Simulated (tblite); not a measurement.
Species: C6H9OS (doublet state).
Geometry (GFN2-xTB, Å), atoms numbered from 1 in this order:
```xyz
17
C6H9OS angstrom
C      2.9933    0.6060    0.6232
C      2.5609   -0.1942   -0.2940
O      1.2896   -0.7257   -0.4529
C      0.3791   -0.4685    0.5646
C     -0.9596   -1.0873    0.1912
C     -1.5856   -0.1305   -0.8181
C     -1.5354    1.2494   -0.1835
S      0.0355    1.3319    0.7556
H      2.7352    1.1388    1.5028
H      3.1796   -0.5479   -1.1109
H      0.7750   -0.8110    1.5300
H     -0.8012   -2.0791   -0.2311
H     -1.5830   -1.1687    1.0829
H     -2.6112   -0.4105   -1.0595
H     -0.9909   -0.1445   -1.7330
H     -1.5444    2.0588   -0.9099
H     -2.3440    1.3953    0.5328
```

Level: GFN2-xTB in tblite, geometry and Hessian alike; calculated harmonic values, unscaled, isolated species. This tight-binding method is rough: wavenumbers can miss measured ones by several per cent, in bad cases by 10 to 20. One conformer, not necessarily the lowest. Open shells enter through the occupations alone, without spin polarisation, and single modes of such species can be off by tens of per cent.

Harmonic wavenumbers (cm⁻¹): 60.4, 89.5, 146.5, 193.3, 237.8, 341.0, 345.4, 483.9, 522.5, 544.4, 567.9, 694.5, 707.8, 719.3, 846.8, 878.4, 885.8, 940.1, 956.5, 1006.5, 1024.7, 1037.7, 1088.2, 1121.9, 1145.5, 1189.1, 1212.7, 1226.6, 1243.7, 1295.3, 1305.4, 1321.8, 1454.0, 1457.7, 1477.3, 1690.3, 2882.0, 2978.4, 2987.9, 2998.1, 3000.6, 3009.8, 3010.2, 3017.7, 3246.3.

A = 3163, B = 1461, C = 1155 MHz; mass 129.037 u (most abundant isotopes); point group C1, symmetry number 1; spin multiplicity 2.

**Question.** What is the zero-point energy?

**Answer.** Half the sum of the wavenumbers: 29296 cm⁻¹ = 83.76 kcal/mol.

**Question.** Give the ideal-gas entropy at 500 K and 1 bar in the rigid-rotor, harmonic-oscillator model (classical rotation).

**Answer.** Translation 43.07, rotation 30.03, vibration 39.59, spin (R ln 2) 1.38: S = 114.1 cal/(mol K).

**Question.** And Cp and H(500 K) − H(0)?

**Answer.** Cp = 51.16 cal/(mol K), of which vibrations give 43.22 (their classical limit is 45 R = 89.4); H(500 K) − H(0) = 14.63 kcal/mol without the zero-point energy, 10.65 from vibrations.

**Question.** Blend soft modes into free rotors: weight 1/[1 + (100 cm⁻¹/ν̃)⁴] for the oscillator and the rest for a rotor with moment μB/(μ + B), μ = h/(8π²ν), B = 10⁻⁴⁴ kg m². What vibrational entropy results?

**Answer.** 37.28 cal/(mol K) in place of 39.59, which changes −T·S at 500 K by +1.16 kcal/mol.

**Question.** What must be added to the electronic energy to get the Gibbs energy at 500 K and 1 bar?

**Answer.** ZPE + [H(500 K) − H(0)] − T·S = 83.76 + 14.63 − 57.04 = 41.35 kcal/mol.

**Question.** How do the functions run with temperature in this model?

**Answer.** 
| T (K) | S (cal/(mol K)) | Cp (cal/(mol K)) | H − H(0) (kcal/mol) | G − H(0) (kcal/mol) | ln q(vib) |
| --- | --- | --- | --- | --- | --- |
| 50 | 58.1 | 11.6 | 0.46 | -2.44 | 0.29 |
| 100 | 67.5 | 15.8 | 1.15 | -5.59 | 1.11 |
| 298.15 | 92.3 | 33.6 | 5.97 | -21.55 | 4.96 |
| 373.15 | 100.6 | 40.8 | 8.76 | -28.78 | 6.51 |
| 750 | 137.7 | 65.1 | 29.30 | -73.96 | 14.52 |
| 1000 | 157.7 | 73.9 | 46.74 | -110.95 | 19.58 |

q(vib) and H(0) count from the zero-point level.

Hindered rotation and anharmonicity are outside this model. Other conformers, if any are populated, would add a mixing term that is left out. The structure is chiral; the term R ln 2 for an equal mix with its mirror image is left out.

Cost: the GFN2-xTB harmonic vibrations run behind this (17 atoms in its input) took 0.51 s of wall time on one thread of Arm Neoverse V2. The host was shared, so the time is rough.
